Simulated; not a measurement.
Two isomers of C2H9AlOSi: A = `C[O][Al]([CH3])[SiH3]`, B = `[CH3][Al]([SiH3])[CH2]O`.

Calculated with an electronic-structure code (gas phase, PBE0-D4/def2-TZVP geometries, no zero-point term in ΔE). CCSD(T)/CBS adds triple-zeta CCSD(T) − MP2 to the extrapolated MP2 energy (def2 sets, frozen cores). Functionals use def2-TZVPP. B3LYP here is the variant with VWN-RPA as its local correlation; programs differ in this. Each species was taken in one conformer, which may not be the lowest.

Problem. Which is lower in electronic energy at CCSD(T)/CBS, and by how much? (An estimate is asked.)

Solution. The calculation gave: A, by 38.5 kcal/mol.

Problem. Give E(B) − E(A) in kcal/mol with B2PLYP, ωB97M-V, HF/def2-TZVPP, CCSD(T)/def2-TZVPP, B3LYP-D4, r2SCAN-D4, PBE0-D4. (Estimate.)

Solution. The program gave: B2PLYP 39.9, ωB97M-V 38.1, HF/def2-TZVPP 41.5, CCSD(T)/def2-TZVPP 39.1, B3LYP-D4 39.4, r2SCAN-D4 39.1, PBE0-D4 37.0. None reverses the order clearly.

Largest T1 diagnostic: 0.013.

In def2-TZVPP, CCSD(T) changes the Hartree–Fock value by −2.4 kcal/mol (the triples alone add −0.2 kcal/mol) and MP2 changes it by −1.6 kcal/mol.

Wall times of runs on species here (14 atoms): PBE0-D4/def2-TZVPP single point (2 runs), 3.7 to 3.9 s each; CCSD(T)/def2-TZVPP single point (2 runs), 7.6 to 13 min each. They ran on 4 threads of Arm Neoverse V2 or Intel Xeon Platinum 8259CL. The hosts were shared with other jobs. The program was a development build.
